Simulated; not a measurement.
Results of a calculation; reference values are marked as such.
The astatine ion At4+, 81 electrons, occupied as [Hg] 7s1 (not the ground configuration). Code: a radial shooting solver on a logarithmic mesh with Libxc functionals. Model: Dirac Kohn-Sham, LDA (Slater exchange, Perdew-Wang correlation), spin-unpolarised, spherical densities, finite nucleus; Fermi nuclear charge, rms radius 5.5391 fm.

Radial electron density D(r) = 4 pi r^2 rho(r):

```
   r/bohr * D(r) (the largest magnitude, 156, reaches the edge; | marks zero)
 0.003305 |                       *
 0.004515 |                              *
 0.006168 |                                      *
 0.008427 |                                           *
  0.01151 |                                           *
  0.01573 |                                        *
  0.02149 |                                      *
  0.02935 |                                            *
   0.0401 |                                                      *
  0.05479 |                                                      *
  0.07485 |                                             *
   0.1023 |                                                *
   0.1397 |                                                    *
   0.1908 |                                     *
   0.2607 |                                *
   0.3562 |                                   *
   0.4866 |                     *
   0.6648 |           *
   0.9082 |        *
    1.241 |    *
    1.695 | *
    2.316 *
    3.163 *
    4.322 *
    5.904 *
    8.066 *
```

D(r) has 4 maxima, at r = 0.0101, 0.0471, 0.131, 0.331 bohr, and minima at 0.0202, 0.0837, 0.237 bohr, inside which lie 2.04, 11.02, 30.14 electrons.

Time and hardware: the run behind this took 0.18 s of wall time on one thread (processor not recorded).
